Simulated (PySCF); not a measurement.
# How the electrostatic solvation energy scales with the dielectric constant

System: C₂H₆ClFOSi (SMILES CO[Si](C)(F)Cl), singlet, at a GFN2-xTB geometry. Level: M062X/6-31G (PySCF). Sums are taken with unrounded values, so a last digit can differ.

IEF-PCM at a fixed geometry gives E(solvent) - E(gas) = -7.53 kcal/mol in methanol (ε = 32.613). Other solvents: tetrahydrofuran (ε = 7.4257), chloroform (ε = 4.7113).

**Question.** Estimate the other solvents by scaling with f(ε) = (ε - 1)/(2ε + 1) (Onsager, for a dipole).

**Answer.** f = 0.4774 for methanol; each estimate is -7.53 × f(ε)/0.4774.
| solvent | f(ε) | estimate (kcal/mol) | IEF-PCM run (kcal/mol) |
|---|---|---|---|
| tetrahydrofuran | 0.4054 | -6.40 | -6.30 |
| chloroform | 0.3561 | -5.62 | -5.48 |
The scaling leaves out higher multipoles, the cavity's shape and the solute's polarisation. Cavity and dispersion terms are in neither column.
